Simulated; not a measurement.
Calculated with an electronic-structure code (gas phase, PBE0-D4/def2-TZVP geometries, no zero-point term in ΔE). CCSD(T)/CBS is the MP2 limit (def2-TZVPP, def2-QZVPP) plus CCSD(T) − MP2 in def2-TZVPP, frozen cores. This one scheme is used for every species. Functionals use def2-TZVPP. Each species was taken in one conformer, which may not be the lowest.

`NC#C[SiH3]` + `OC(F)[SiH3]` → `FC([SiH3])O[SiH3]` + `C#CN`  (ligand exchange at the Si–C bond)

```json
{"level": "PBE-D4", "ΔE (kJ/mol)": "-23.6"}
{"level": "r2SCAN-D4", "ΔE (kJ/mol)": "-29.9"}
{"level": "PBE0-D4", "ΔE (kJ/mol)": "-27.2"}
{"level": "HF/def2-TZVPP", "ΔE (kJ/mol)": "-45.4"}
{"level": "SCS-MP2/def2-TZVPP", "ΔE (kJ/mol)": "-38.8"}
{"level": "CCSD(T)/def2-TZVPP", "ΔE (kJ/mol)": "-37.1"}
{"level": "HF/def2-QZVPP", "ΔE (kJ/mol)": "-46.9"}
{"level": "HF/CBS(def2)", "ΔE (kJ/mol)": "-47.0"}
```

Problem. What does CCSD(T)/CBS give? (Best estimate.)

Solution. The program gave: -37.5 kJ/mol. The listed levels differ from it by 13.9, 7.6, 10.3, -7.9, -1.3, 0.4, -9.4, -9.5 kJ/mol.

Largest T1 diagnostic among the species: 0.013.

The D4 term adds −3.7 kJ/mol with B3LYP and −2.1 kJ/mol with PBE0; it sums over pairs of atoms, weighted by their polarisabilities, and B3LYP, whose exchange is more repulsive, gets the larger term. In def2-TZVPP, CCSD(T) changes the Hartree–Fock value by +8.4 kJ/mol (the triples alone add +2.0 kJ/mol) and MP2 changes it by +9.2 kJ/mol.

B3LYP here is the variant with VWN-RPA as its local correlation; programs differ in this.

CCSD(T)/CBS has its own doubt, a few kJ/mol and more with outer-core shells, so smaller differences from it don't rank the levels.

Wall-clock times of runs on species here (6 to 12 atoms): PBE-D4/def2-TZVPP single point (4 runs), 0.6 to 3 s each on 2 to 4 threads; r2SCAN-D4/def2-TZVPP single point (4 runs), 0.95 to 6 s each on 2 to 4 threads; CCSD(T)/def2-TZVPP single point (4 runs), 3.3 s to 4.1 min each on 2 to 4 threads; CCSD(T)/def2-QZVPP single point, 2.9 min on 2 threads. The processor was Arm Neoverse V1 (where recorded). Some hosts were shared, and the program was a development build.
